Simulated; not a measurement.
Q: The mean radii <r> (bohr) of the occupied orbitals of an atom or ion are listed with their occupations. Calculated with a radial shooting solver on a logarithmic mesh with Libxc functionals: scalar-relativistic Kohn-Sham, PBEsol, spin-unpolarised, spherical densities, finite nucleus; Fermi nuclear charge, rms radius of each element as measured or else 0.836 A^(1/3) + 0.57 fm.

| orbital | occ. | <r> |
|---|---|---|
| 1s | 2 | 0.01411 |
| 2s | 2 | 0.05925 |
| 2p | 6 | 0.05487 |
| 3s | 2 | 0.1528 |
| 3p | 6 | 0.1565 |
| 3d | 10 | 0.1422 |
| 4s | 2 | 0.3319 |
| 4p | 6 | 0.3566 |
| 4d | 10 | 0.3708 |
| 4f | 14 | 0.3703 |
| 5s | 2 | 0.6978 |
| 5p | 6 | 0.7857 |
| 5d | 10 | 0.9324 |
| 6s | 2 | 1.550 |
| 6p | 6 | 1.896 |
| 5f | 1 | 1.649 |
| 6d | 1 | 2.853 |

Name the element and its charge.

A: Z = 90, thorium, charge +2: Th2+ in [Rn] 5f1 6d1. The 1s radius gives Z: for a bare nucleus <r> = (2 gamma + 1)/(2Z) with gamma = sqrt(1 - (Z/c)^2), 0.01393 bohr for Z = 90, and screening makes it slightly larger (0.01411 here). The occupations add up to 88, and the charge is Z minus that.

Time and hardware: the run behind this took 0.13 s on one thread (processor not recorded).
